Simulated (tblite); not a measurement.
Computed values, GFN2-xTB/tblite, gas phase, harmonic and unscaled. This tight-binding method is rough: wavenumbers can miss measured ones by several per cent, in bad cases by 10 to 20. Modes of hydrogen on silicon can be 10 to 20 % off. One conformer each. Thermal functions are those of the rigid rotor and harmonic oscillator, without mixing of conformers.

Question: Order these by their ideal-gas entropy at 298.15 K and 1 bar, highest first (cal/(mol K)).
A. `FC(CI)(C(F)F)F`
B. `ClC1=CC=CC2=CN=NN12`
C. `Cl[C@H]1[SiH2]C=C1F`
D. `C[C@@H]1CCC[S@@](=O)CC1`
E. `c1ccc([C@@H]2[SiH2]C2)s1`
F. `CS/C=C\S[SiH3]`

Answer: F (98.6), A (96.8), D (95.0), E (90.7), B (85.9), C (82.2).

```
                 SMILES  atoms  mass (u)  symmetry number  modes under 300 cm⁻¹  ZPE (kcal/mol)  S translation (cal/(mol K))  S rotation  S vibration     S    Cp
         CS/C=C\S[SiH3]     14    135.98                1                     7            59.9                         40.7        29.0         29.0  98.6  34.9
         FC(F)C(F)(F)CI     11    241.92                1                     5            37.5                         42.4        30.5         24.0  96.8  30.3
C[C@@H]1CCC[S@@](=O)CC1     23    146.08                1                     7           125.6                         40.9        29.5         24.6  95.0  39.7
c1csc([C@H]2C[SiH2]2)c1     16    140.01                1                     4            72.0                         40.7        29.1         20.8  90.7  35.1
        Clc1cccc2cnnn12     14    153.01                1                     4            58.4                         41.0        29.6         15.3  85.9  30.3
   FC1=C[SiH2][C@@H]1Cl     10    121.98                1                     3            35.8                         40.3        28.1         13.8  82.2  26.5
```

Entropies and Cp are for 298.15 K and 1 bar.

Run times: 4 of the runs behind this (GFN2-xTB harmonic vibrations; inputs of 10 to 23 atoms) took 0.28 to 1 s of wall time each, on one thread of various Arm Neoverse and Intel Xeon processors. The hosts were shared with other jobs, which can slow a run.
